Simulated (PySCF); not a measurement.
PySCF was given this input:
```python
from pyscf import gto, scf, dft

mol = gto.M(
    atom='''
C    -0.479571    0.093360    0.004539
O     0.648787   -0.126302   -0.006141
H    -1.329667   -0.662769   -0.029395
H    -0.983201    1.113026    0.051286
''',
    basis='cc-pvtz',
    charge=1,
    spin=1,
    verbose=4,
)

mf = dft.UKS(mol)
mf.xc = 'tpss'
mf.kernel()
```

**Question.** Give the <S^2> at the level TPSS/cc-pVTZ run with PySCF.

**Answer.** 0.757

**Question.** Predict the Mulliken (on the basis functions themselves) charges in atom order from TPSS/cc-pVTZ.

**Answer.** C1 0.28, O2 0.23, H3 0.25, H4 0.25

**Question.** Predict the HOMO energy from TPSS/cc-pVTZ.

**Answer.** -17.23 eV

**Question.** Give the nuclear repulsion energy at the level TPSS/cc-pVTZ.

**Answer.** 32.0966 Eh

These values belong to the state on which the SCF converged, which isn't shown to be the lowest.
